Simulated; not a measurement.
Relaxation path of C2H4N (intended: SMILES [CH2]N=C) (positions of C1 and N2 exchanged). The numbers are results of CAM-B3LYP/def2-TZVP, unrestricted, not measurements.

```xyz
7

C      0.0175     0.5343    -0.1263
N      1.1409    -0.0711    -0.2916
C     -1.1397     0.1378     0.2785
H      1.2341    -1.1480    -0.4253
H      2.0283     0.5309    -0.3789
H     -1.9903     0.7544     0.0435
H     -1.2908    -0.7382     0.9002
```
Charge 0, spin multiplicity 2.

Energy above the end point at the optimiser's evaluations (trial steps that it rejected included):

(evaluation, kcal/mol): (1, 8.62); (2, 1.40); (4, 1.15); (5, 0.17); (6, 0.19); (8, 0.10); (9, 0.07); (11, 0.02); (12, 0.14); (13, 0.00); (15, 0.00); (16, 0.00)

Distances along the way (Å):

```csv
evaluation,C1–H4,C1–H5,N2–C3,C1–C3
1,2.10,2.03,2.36,1.29
4,2.03,2.05,2.43,1.31
7,2.05,2.04,2.44,1.32
10,2.05,2.04,2.47,1.31
13,2.04,2.03,2.45,1.31
16,2.04,2.03,2.45,1.31
```

Outcome: it keeps the bonding that the shown geometry already has, which is not the intended one; minimum (C1). Another start of this set ends 12.0 kcal/mol lower at this level (the intended structure, SMILES [CH2]N=C; C2v). <S²> = 0.75.
